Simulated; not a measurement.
Ds, 110 electrons, occupied as [Hg] 5f14 6p4 6d9 7s1 7d2 (a chosen configuration; the ground configuration is not known). All-electron calculation, scalar-relativistic Kohn-Sham, LDA (Slater exchange, VWN5 correlation), spin-polarised, spherical densities, point nucleus; open shells are filled with parallel spins first (spin-orbit coupling, left out, can overturn this in heavy ions). Program: a radial shooting solver on a logarithmic mesh with Libxc functionals.

X-ray form factor f0, the Fourier transform of the density (f0(0) = 110):

sin(theta)/lambda (1/angstrom),f0 (electrons)
0.05,107.583
0.1,103.638
0.15,99.173
0.2,94.110
0.25,88.930
0.3,83.972
0.4,75.138
0.5,67.667
0.6,61.283
0.8,51.078
1,43.586
1.25,36.887
1.5,31.894
2,24.094

The calculation behind this needed 0.41 s on one thread (processor not recorded).
